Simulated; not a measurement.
Reactions of `[NH2][AlH][SiH2]O`.

Program: an electronic-structure code. Geometries: PBE0-D4/def2-TZVP. ΔE: electronic, gas phase. CBS: MP2 limit from def2 TZ/QZ plus the TZ coupled-cluster correction, frozen cores. This one scheme is used for every species. DFT in def2-TZVPP. B3LYP here is the variant with VWN-RPA as its local correlation; programs differ in this. For Ge, Se outer-core shells are correlated without core-valence functions, which leaves a few kJ/mol of doubt a bond. Scalar relativity is left out up to krypton. One conformer a species, not always the lowest.

| reaction | B3LYP-D4 (kJ/mol) | MP2/CBS(def2) (kJ/mol) | ωB97X-V (kJ/mol) | CCSD(T)/CBS(def2) (kJ/mol) |
| --- | --- | --- | --- | --- |
| `[NH2][AlH][SiH2]O` + `[SiH3]N[SiH](Cl)Cl` → `O[SiH2][AlH][Cl]` + `N[SiH](Cl)N[SiH3]` | -41 | -41 | -42 | -42 |
| `[NH2][AlH][SiH2]O` + H₂ → `[NH2][AlH2]` + `O[SiH3]` | -28 | -31 | -31 | -28 |
| `[NH2][AlH][SiH2]O` + `C[Si](O)(F)F` → `O[SiH2]C[Si](O)(F)F` + `[NH2][AlH2]` | -26 | -36 | -28 | -28 |
| `[NH2][AlH][SiH2]O` + `O[SiH2]F` → `O[SiH2]O[SiH2]F` + `[NH2][AlH2]` | -139 | -148 | -137 | -140 |
| `[NH2][AlH][SiH2]O` + `[SiH3]S` → `[NH2][AlH][SiH2]S` + `O[SiH3]` | -15 | -18 | -14 | -16 |
| `[NH2][AlH][SiH2]O` + `F[Si](S)(Cl)Cl` → `O[SiH2]S[Si](F)(Cl)Cl` + `[NH2][AlH2]` | -89 | -103 | -89 | -90 |
| `[NH2][AlH][SiH2]O` + `C[SiH](N)O` → `C[SiH](O)N[SiH2]O` + `[NH2][AlH2]` | -91 | -101 | -91 | -92 |
| `[NH2][AlH][SiH2]O` + `[SH][GeH3]` → `O[SiH2][S][GeH3]` + `[NH2][AlH2]` | -82 | -99 | -83 | -86 |
| `[NH2][AlH][SiH2]O` + `[SiH3][SeH]` → `O[SiH2][Se][SiH3]` + `[NH2][AlH2]` | -83 | -102 | -84 | -88 |
| `[NH2][AlH][SiH2]O` + `[SiH3]N[SiH3]` → `[NH2][AlH][N]([SiH3])[SiH3]` + `O[SiH3]` | -111 | -126 | -109 | -115 |

Largest T1 diagnostic: 0.013, for `[NH2][AlH][SiH2]S`.

Wall-clock times of runs on species here (2 to 15 atoms): PBE0-D4/def2-TZVPP single point (23 runs), 0.05 to 10 s each on 2 to 4 threads, plus one NVIDIA H100 GPU for 3 of the runs; PBE0-D4/def2-TZVP vibrational analysis (15 runs), 0.15 s to 2.9 min each on 2 to 4 threads. They ran on various AMD EPYC, Arm Neoverse and Intel Xeon processors (where recorded). Some hosts and some GPUs were shared, so the times are rough. The program was a development build.
